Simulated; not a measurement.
Species: BaO, charge 0, singlet. BaO (SMILES [Ba]=[O]).
B3LYP-D3(BJ)/def2-TZVP minimum from the program:
```
Ba
O 1 1.9467
```
Charge 0, spin multiplicity 1.

Total energies in def2-TZVPP, 8 correlated electrons, 5 frozen orbitals. Open shells are spin-unrestricted; no spin-orbit coupling. Correlated methods leave the cores frozen (noble-gas shells, and filled d and f shells in the p block). Past Kr the def2 sets carry scalar-relativistic core potentials. The T1 diagnostic of BaO ([O]=[Ba], singlet) is 0.027 in this set.

```
method    program  energy (Eh)  minus CCSDT(Q) (mEh)
--------  -------  -----------  --------------------
HF        unnamed    -99.98508                290.34
MP2       unnamed   -100.27998                 -4.56
CCSD      unnamed   -100.26117                 14.25
CCSD(T)   unnamed   -100.27466                  0.76
CCSDT(Q)  unnamed   -100.27542                  0.00
```

Rough core times of the program's runs on a shared machine: CCSD(T) under 20 s, CCSDT(Q) 40 s.
